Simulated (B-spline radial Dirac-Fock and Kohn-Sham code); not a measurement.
# Magnetic form factor of the 4d shell of Po⁴⁷⁺

System: polonium as Po⁴⁷⁺, [Kr] 4d1.

Input of the calculation (task.json; shells as n, l, electrons):

```json
{"items": [{
  "Z": 84,
  "q": 47,
  "cfg": [[1, 0, 2], [2, 0, 2], [2, 1, 6], [3, 0, 2], [3, 1, 6], [3, 2, 10], [4, 0, 2], [4, 1, 6], [4, 2, 1]],
  "A": 209,
  "rrms": 5.5628,
  "do": ["scatter"],
  "s": [0.0, 0.08, 0.1, 0.11, 0.13, 0.16, 0.18, 0.21, 0.25, 0.29, 0.34, 0.39, 0.46, 0.54, 0.63, 0.73, 0.85, 1.0, 1.16, 1.36, 1.59, 1.85, 2.16],
  "pz": [0, 0.1, 0.2, 0.3, 0.4, 0.5, 0.6, 0.8, 1.0, 1.2, 1.4, 1.6, 1.8, 2.0, 2.5, 3.0, 4.0, 5.0, 7.0, 10.0, 15.0, 20.0, 30.0, 40.0, 60.0, 100.0],
  "hv_scatter": [2000, 5000, 17479.3, 20000, 30000, 50000, 100000, 1000000]
}]}
```

Launch: `python xray_run.py task.json out`

The computed values come from an atomic code on a B-spline grid: Dirac-Fock orbitals of the configuration average with a finite nucleus. ⟨j_K⟩ is the integral of the 4d radial density with the spherical Bessel function j_K(4πsr), s = sin θ/λ.

```tsv
s (Å⁻¹)	⟨j0⟩	⟨j2⟩	⟨j4⟩
0	1.0000	0.0000	0.0000
0.08	0.9936	0.0026	0.0000
0.1	0.9900	0.0040	0.0000
0.11	0.9879	0.0048	0.0000
0.13	0.9831	0.0067	0.0000
0.16	0.9745	0.0101	0.0000
0.18	0.9679	0.0128	0.0001
0.21	0.9565	0.0173	0.0001
0.25	0.9388	0.0242	0.0002
0.29	0.9184	0.0321	0.0004
0.34	0.8894	0.0433	0.0007
0.39	0.8568	0.0556	0.0012
0.46	0.8058	0.0746	0.0022
0.54	0.7413	0.0978	0.0041
0.63	0.6633	0.1246	0.0072
0.73	0.5728	0.1537	0.0121
0.85	0.4641	0.1851	0.0202
1	0.3359	0.2154	0.0337
1.16	0.2174	0.2334	0.0513
1.36	0.1046	0.2338	0.0757
1.59	0.0262	0.2076	0.1021
```

Radial moments of the shell: ⟨r²⟩ = 0.1365, ⟨r⁴⟩ = 0.02709, ⟨r⁶⟩ = 0.007010 in powers of bohr.
